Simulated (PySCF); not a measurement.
Choosing a molecule for a target property.

Each SMILES stands for a single optimised conformer of the isolated species, non-relativistic unless stated. Electronic properties by PySCF.

The conformers computed, where there is a choice (atom-mapped SMILES and torsion angles):
- `[CH:1]#[C:2][C@@H:3]([C:4]#[N:5])[CH:6]1[CH2:7][NH:8][CH2:9]1`: C2–C3–C6–C7 168°
- `[CH3:1][C:2](/[CH:3]=[CH:4]/[F:5])=[CH:6]\[CH2:7][Cl:8]`: C1–C2–C3–C4 0°, C2–C6–C7–Cl8 -78°
- `[N:1]#[C:2][C@H:3]([F:4])/[C:5]([SiH3:6])=[CH:7]\[SiH3:8]`: C2–C3–C5–Si6 95°
- `[CH3:1][O:2][Si:3]([F:4])([O:5][CH3:6])[O:7][CH3:8]`: C1–O2–Si3–F4 65°, O2–Si3–O5–C6 -176°, O2–Si3–O7–C8 -54°
- `[CH3:1][C@H:2]([F:3])[C:4]([F:5])([F:6])[C:7](=[O:8])[Cl:9]`: C1–C2–C4–F5 -72°, C2–C4–C7–O8 71°

The conformers of `N#C[C@@]1(F)CC[SiH2][SiH2]1` aren't listed.

Task: Wanted: HOMO–LUMO gap between 7.5 eV and 9.3 eV (CAM-B3LYP/def2-SVPD) and lowest triplet excitation (Tamm–Dancoff) below 3.5 eV (TDA CAM-B3LYP/def2-SVPD), at GFN2-xTB geometries. Which candidate meets both?
A. `[Si](OC)(OC)(OC)F`
B. `[C@H](C1CNC1)(C#C)C#N`
C. `C1(=S)S(=O)(OCO1)=O`
D. `N#C[C@@]1(F)CC[SiH2][SiH2]1`
E. `N#C[C@H](F)/C([SiH3])=C\[SiH3]`
F. `CC(/C=C/F)=C\CCl`

Result: F. Computed values:
```csv
species,HOMO–LUMO gap,lowest triplet excitation (Tamm–Dancoff)
C1(=S)S(=O)(OCO1)=O,7.31 eV,2.64 eV
CC(/C=C/F)=C\CCl,7.75 eV,3.06 eV
N#C[C@H](F)/C([SiH3])=C\[SiH3],9.22 eV,3.96 eV
[C@H](C1CNC1)(C#C)C#N,9.44 eV,5.48 eV
N#C[C@@]1(F)CC[SiH2][SiH2]1,9.71 eV,5.76 eV
[Si](OC)(OC)(OC)F,11.07 eV,7.82 eV
```

Task: Wanted: HOMO energy below -9.6 eV (CAM-B3LYP/def2-SVPD) and lowest singlet excitation above 7 eV (TDDFT CAM-B3LYP/def2-SVPD), at GFN2-xTB geometries. Which candidate meets both?
A. `O=S1(=O)OCOC1=S`
B. `C#C[C@@H](C#N)C1CNC1`
C. `N#C[C@H](F)/C([SiH3])=C\[SiH3]`
D. `CC(/C=C/F)=C\CCl`
E. `[SiH2]1[SiH2]CC[C@@]1(C#N)F`
F. `O(C)[Si](OC)(OC)F`
G. `FC(C(Cl)=O)([C@H](C)F)F`

Result: F. Computed values:
| species | HOMO energy | lowest singlet excitation |
| --- | --- | --- |
| FC(C(Cl)=O)([C@H](C)F)F | -10.57 eV | 4.84 eV |
| O(C)[Si](OC)(OC)F | -10.02 eV | 8.03 eV |
| N#C[C@H](F)/C([SiH3])=C\[SiH3] | -9.72 eV | 5.82 eV |
| [SiH2]1[SiH2]CC[C@@]1(C#N)F | -9.54 eV | 6.36 eV |
| O=S1(=O)OCOC1=S | -9.13 eV | 3.06 eV |
| C#C[C@@H](C#N)C1CNC1 | -8.39 eV | 6.18 eV |
| CC(/C=C/F)=C\CCl | -8.04 eV | 5.35 eV |

Task: Wanted: electronic spatial extent ⟨r²⟩ about the centre of nuclear charge above 1260 bohr² (CAM-B3LYP/def2-SVPD) and static isotropic polarisability above 100 au (CAM-B3LYP/def2-SVPD), at GFN2-xTB geometries. Which candidate meets both?
A. `CO[Si](F)(OC)OC`
B. `N1CC([C@H](C#N)C#C)C1`
C. `CC(/C=C/F)=C\CCl`
D. `C[C@H](F)C(F)(F)C(=O)Cl`
E. `O=S1(=O)OCOC1=S`
F. `N#C[C@H](F)/C([SiH3])=C\[SiH3]`

Result: F. Computed values:
| species | electronic spatial extent ⟨r²⟩ about the centre of nuclear charge | static isotropic polarisability |
| --- | --- | --- |
| O=S1(=O)OCOC1=S | 1063 bohr² | 76.4 au |
| CO[Si](F)(OC)OC | 1227 bohr² | 69.3 au |
| N1CC([C@H](C#N)C#C)C1 | 1242 bohr² | 86.4 au |
| C[C@H](F)C(F)(F)C(=O)Cl | 1281 bohr² | 67.0 au |
| N#C[C@H](F)/C([SiH3])=C\[SiH3] | 1564 bohr² | 104.2 au |
| CC(/C=C/F)=C\CCl | 1795 bohr² | 94.2 au |

Task: Wanted: smallest rotational constant between 0.85 GHz and 1.05 GHz (GFN2-xTB) and dipole moment above 3 D (CAM-B3LYP/def2-SVPD), at GFN2-xTB geometries. Which candidate meets both?
A. `O=S1(=O)OCOC1=S`
B. `C#C[C@@H](C#N)C1CNC1`
C. `CC(/C=C/F)=C\CCl`
D. `ClC(C([C@H](C)F)(F)F)=O`
E. `N#C[C@H](F)/C([SiH3])=C\[SiH3]`

Result: B. Computed values:
```csv
species,smallest rotational constant,dipole moment
CC(/C=C/F)=C\CCl,0.583 GHz,1.85 D
N#C[C@H](F)/C([SiH3])=C\[SiH3],0.779 GHz,3.44 D
C#C[C@@H](C#N)C1CNC1,0.921 GHz,4.24 D
ClC(C([C@H](C)F)(F)F)=O,0.984 GHz,2.36 D
O=S1(=O)OCOC1=S,1.114 GHz,3.98 D
```

Timing: 7 timed runs behind this (TDDFT CAM-B3LYP/def2-SVPD; inputs of 10 to 17 atoms) took 75 s to 2.8 min of wall time each (median 2.2 min), on one thread of various Arm Neoverse and Intel Xeon processors (where recorded). Some hosts were shared, so the times are rough.
